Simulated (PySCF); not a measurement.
**Md⁸⁰⁺: ionisation energy**

Md⁸⁰⁺ [Ar] 3d3 (4F) → Md⁸¹⁺ [Ar] 3d2 (3F), as a difference of total energies. Computed with PySCF 2.14 in an uncontracted even-tempered set (16 s from 29 bohr⁻², ratio 2.5; 13 p from 37 bohr⁻², ratio 2.5; 7 d from 37 bohr⁻², ratio 2.5; 4 f from 130 bohr⁻², ratio 2.7; 3 g from 200 bohr⁻², ratio 2.7), with scalar relativity by spin-free X2C-1e. Correlated levels: outer shells: [Ne] frozen; virtual orbitals above 40 to 60 times the deepest correlated orbital energy dropped. The calculations carry no spin-orbit coupling.

```
                method  ionisation energy (eV)
                   UHF                 10971.9
                   LDA                 10968.3
                   PBE                 10969.2
                  PBE0                 10970.3
                r2SCAN                 10973.0
                 B97-3                 10970.5
                 M06-L                 10975.9
    MP2 (outer shells)                 10972.1
SCS-MP2 (outer shells)                 10971.7
```

Spin-orbit coupling is strong in these open shells (close to jj coupling). The scalar numbers leave it out and a first-order estimate fails, so it can dominate the gap to the real levels.

Breit and QED terms and the two-electron picture change are absent.

For comparison: 11130 ± 150 eV (theoretical estimate listed by NIST; NIST Atomic Spectra Database, ionization energies).
